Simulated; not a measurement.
Cm VI, configuration [Rn] 5f5. Calculated with a radial shooting solver on a logarithmic mesh with Libxc functionals: scalar-relativistic Kohn-Sham, SCAN, spin-polarised, spherical densities, finite nucleus; open shells are filled with parallel spins first (spin-orbit coupling, left out, can overturn this in heavy ions); meta-GGA in the generalised Kohn-Sham scheme; Fermi nuclear charge, rms radius 5.8153 fm.

Radial electron density D(r) = 4 pi r^2 rho(r):

r (bohr),D(r) (e/bohr),spin D(r)
0.0008077,21.12,-0.0000215
0.001086,30.63,-0.0000312
0.001448,43.13,-0.0000443
0.001932,59.24,-0.0000624
0.002597,79.37,-0.0000887
0.003464,101.0,-0.000127
0.00462,121.6,-0.000193
0.006162,136.4,-0.000318
0.008285,140.6,-0.000584
0.01105,133.3,-0.00111
0.01474,123.7,-0.00204
0.01981,128.7,-0.00341
0.02643,156.9,-0.00464
0.03525,187.5,-0.00449
0.04701,183.9,-0.000469
0.06321,154.8,0.0190
0.0843,161.9,0.102
0.1124,185.7,0.374
0.1512,146.7,0.935
0.2016,116.2,1.43
0.2689,136.4,1.11
0.3587,100.6,0.116
0.4822,51.77,0.529
0.6432,44.13,3.32
0.8578,30.19,5.46
1.153,16.94,4.39
1.538,9.818,2.01
2.052,3.405,0.486
2.736,0.4849,0.0558
3.679,0.01963,0.00220
4.907,0.0001970,0.0000285

D(r) has 4 maxima, at r = 0.00783, 0.0397, 0.112, 0.273 bohr, and minima at 0.0161, 0.0701, 0.195 bohr, inside which lie 1.82, 10.77, 30.11 electrons.

Run time: the calculation behind this took 0.35 s (wall time) on one thread (processor not recorded).
